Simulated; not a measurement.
Reactions of BClH5NSi, SMILES `B[SiH](N)Cl`.

Program: an electronic-structure code. Geometries: PBE0-D4/def2-TZVP. ΔE: electronic, gas phase. CCSD(T)/CBS adds triple-zeta CCSD(T) − MP2 to the extrapolated MP2 energy (def2 sets, frozen cores). This one scheme is used for every species. DFT in def2-TZVPP. For Br outer-core shells are correlated without core-valence functions, which leaves a few kJ/mol of doubt a bond. Scalar relativity is left out up to krypton. One conformer a species, not always the lowest. Close contacts that the SMILES don't draw, and that count in the energies: Cl···B 2.18 Å in `B[SiH](N)Cl`.

```
                                               reaction  CCSD(T)/CBS(def2) (eV)
             `B[SiH](N)Cl` + HBr → `N[SiH](Cl)Br` + BH₃                   -1.26
`B[SiH](N)Cl` + `N[SiH2]S` → `N[SiH2]S[SiH](N)Cl` + BH₃                   -1.07
            `B[SiH](N)Cl` + `BN` → `B[SiH](Cl)BN` + NH₃                    0.58
           `B[SiH](N)Cl` + CH₃OH → `CO[SiH](N)Cl` + BH₃                       ?
```

Problem. Fill in the missing values. (Estimate.)

Solution. Computed: `B[SiH](N)Cl` + CH₃OH → `CO[SiH](N)Cl` + BH₃: -1.41 eV.

Largest T1 diagnostic: 0.013, for `B[SiH](Cl)BN`.

Wall times of runs on species here: PBE0-D4/def2-TZVP vibrational analysis (10 runs), 3.5 s to 5.3 min each. They ran on 2 to 4 threads of various AMD EPYC and Arm Neoverse processors (where recorded). Some shared hosts; development build.
